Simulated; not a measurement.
`C=[CH][Ge]([F])([F])[F]` + `CC(=O)O` → `CC(=O)[O][Ge]([F])([F])[F]` + `C=C` at 400 K and 1 bar (ligand exchange at a Ge–C bond).

Program: an electronic-structure code. Geometries: PBE0-D4/def2-TZVP. ΔE: electronic, gas phase. CCSD(T)/CBS adds triple-zeta CCSD(T) − MP2 to the extrapolated MP2 energy (def2 sets, frozen cores). This one scheme is used for every species. For Ge outer-core shells are correlated without core-valence functions, which leaves a few kJ/mol of doubt a bond. Scalar relativity is left out up to krypton. Each species was taken in one conformer, which may not be the lowest. Close contacts that the SMILES don't draw, and that count in the energies: Ge···O 2.15 Å in `CC(=O)[O][Ge]([F])([F])[F]`.

```csv
species,CCSD(T)/CBS energy (Eh),H − E (kJ/mol),S (J/(mol·K))
`C=[CH][Ge]([F])([F])[F]`,-2453.50292,165.4,398.7
`CC(=O)O`,-228.87529,185.0,309.7
`CC(=O)[O][Ge]([F])([F])[F]`,-2603.90387,198.7,450.1
`C=C`,-78.48111,149.4,232.7
```

H − E and S are ideal-gas, rigid-rotor, harmonic terms from PBE0-D4/def2-TZVP, for one conformer and one mirror image of each species. 1 Eh = 2625.50 kJ/mol, R = 8.31446 J/(mol·K).

By hand: ΔE, ΔH, ΔS and ΔG.

ΔE = (-2603.90387) + (-78.48111) − (-2453.50292) − (-228.87529) = -0.00677 Eh = -17.8 kJ/mol. Δ(H − E) = 198.7 + 149.4 − 165.4 − 185.0 = -2.3, so ΔH = -20.1 kJ/mol. ΔS = 450.1 + 232.7 − 398.7 − 309.7 = -25.6 J/(mol·K). ΔG = -20.1 − 400 × (-25.6)/1000 = -9.9 kJ/mol.

By hand: the equilibrium constant, and the temperature at which ΔG would vanish if ΔH and ΔS stayed fixed.

log₁₀ K = −ΔG/(RT ln 10) = 1.3. ΔG = 0 at ΔH/ΔS = 785 K.

TΔS isn't small against ΔH here. A doubt of 5 kJ/mol in ΔE shifts log₁₀ K by 0.7 here. Other conformers and mirror images would add mixing entropy, several J/(mol·K) or more a flexible species. These are equilibria of isolated gas molecules and say nothing of rates. Largest T1 diagnostic: 0.015 (customary marks: 0.02 for closed shells, 0.045 for open ones).

Wall-clock times of runs on species here (6 to 11 atoms): PBE0-D4/def2-TZVP relaxation (4 runs), 2.9 to 41 s each on 2 to 4 threads, plus one NVIDIA H100 GPU for one of the runs; PBE0-D4/def2-TZVP vibrational analysis (4 runs), 12 s to 2.4 min each on 2 to 4 threads, plus one NVIDIA H100 GPU for one of the runs. They ran on AMD EPYC 7R13 or Intel Xeon Platinum 8488C (where recorded). Some hosts and some GPUs were shared with other jobs. The program was a development build.
